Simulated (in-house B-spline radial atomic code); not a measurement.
Ionising the einsteinium ion Es³⁸⁺ with different functionals

Computed with an all-electron radial atomic-structure program (B-spline basis): scalar-relativistic (spin-free X2C) Hamiltonian, Fermi nucleus of rms radius 5.85048 fm, spin-polarised at highest spin, spherical fractional occupations for the functionals, the average over the highest-spin determinants for Hartree-Fock. The ionisation energy is the difference of two self-consistent energies, [Kr] 4d10 4f14 5s1 → [Kr] 4d10 4f14, without Breit or QED terms; ε is the level of the shell that loses the electron (its least bound occupied spin orbital). There is no spin-orbit coupling in this Hamiltonian.

```json
{"method": "Hartree-Fock", "rung": "Hartree-Fock", "ΔSCF (eV)": "1528.67", "-ε(5s) (eV)": "1529.16"}
{"method": "HF fractional", "rung": "Hartree-Fock", "ΔSCF (eV)": "1528.67", "-ε(5s) (eV)": "1529.16"}
{"method": "LDA PW92", "rung": "LDA", "ΔSCF (eV)": "1539.12", "-ε(5s) (eV)": "1518.60"}
{"method": "LDA exchange-only", "rung": "LDA", "ΔSCF (eV)": "1536.82", "-ε(5s) (eV)": "1516.38"}
{"method": "PW91", "rung": "GGA", "ΔSCF (eV)": "?", "-ε(5s) (eV)": "?"}
{"method": "revTPSS", "rung": "meta-GGA", "ΔSCF (eV)": "?", "-ε(5s) (eV)": "?"}
{"method": "PBE0", "rung": "global hybrid", "ΔSCF (eV)": "1536.38", "-ε(5s) (eV)": "1520.89"}
```

(1) What does PW91 give?

(2) What does revTPSS give?

(3) Among the functionals, which spreads more, the ΔSCF values or the orbital energies?

(4) How do they compare with the NIST value?

Results:

(1) ΔSCF 1539.02 eV, and -ε(5s) = 1518.16 eV.

(2) ΔSCF 1536.40 eV, and -ε(5s) = 1516.26 eV.

(3) The orbital energies: ΔSCF values span about 2.74 eV and the orbital energies 4.63 eV.

(4) NIST lists 1530 eV ± 80 (tabulated theory, ground level to ground level). Errors run from -1.33 to +9.12 eV; all lie within about twice that uncertainty, so the table can't rank the methods. Hartree-Fock also lacks correlation.

Run times: 7 timed runs behind this took 0.22 to 0.49 s of wall time each (median 0.34 s), on one thread (processor not recorded).
